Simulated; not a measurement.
The hassium anion Hs- inside a hard spherical wall (all orbitals vanish at R), configuration held at [Rn] 5f14 6d7 7s2 and not refilled when levels cross. All-electron calculation, scalar-relativistic Kohn-Sham, PBE, spin-polarised, spherical densities, point nucleus; open shells are filled with parallel spins first (spin-orbit coupling, left out, can overturn this in heavy ions). Program: a radial shooting solver on a logarithmic mesh with Libxc functionals. Eigenvalues in eV for spin up, with the zero of energy where the potential of the charges vanishes at infinity; a dash marks a level that is unbound or too diffuse for the functional's potential to be trusted. A positive occupied level is held by the wall or, in an anion where self-interaction has pushed it up, behind a barrier. The pressure on the wall is -dE/dV.

| R (bohr) | E (hartree) | kinetic (hartree) | e(6p) | e(5f) | e(7s) | e(6d) | e(7p, empty) | e(7d, empty) | pressure (GPa) |
|---|---|---|---|---|---|---|---|---|---|
| 15 | -42625.0566 | 55473.773 | -40.120 | -35.404 | -1.882 | 1.175 | 2.957 | 3.993 | 0.00346 |
| 10 | -42625.0526 | 55473.777 | -39.654 | -34.946 | -1.532 | 1.589 | 3.960 | 6.878 | 0.0545 |
| 7 | -42625.0218 | 55473.941 | -38.422 | -33.696 | -0.610 | 2.663 | 6.029 | 12.520 | 1.47 |
| 5 | -42624.7966 | 55475.045 | -34.409 | -29.479 | 2.846 | 6.203 | 12.209 | 25.599 | 27.6 |
| 3.5 | -42623.3226 | 55481.177 | -23.378 | -17.139 | 16.733 | 17.426 | 34.824 | 62.902 | 474 |
| 2.5 | -42616.0964 | 55510.099 | 0.303 | 9.964 | 64.776 | 47.636 | 105.16 | 157.44 | 6430 |
| 2 | -42599.1391 | 55575.728 | 36.647 | 46.257 | 152.45 | 97.018 | 219.52 | 295.69 | 35600 |
| 1.5 | -42527.3807 | 55832.873 | 157.98 | 139.41 | 431.62 | 256.27 | 554.23 | 672.40 | 304000 |

Timing: 8 timed runs behind this took 0.56 to 0.84 s of wall time each (median 0.66 s), on one thread (processor not recorded).
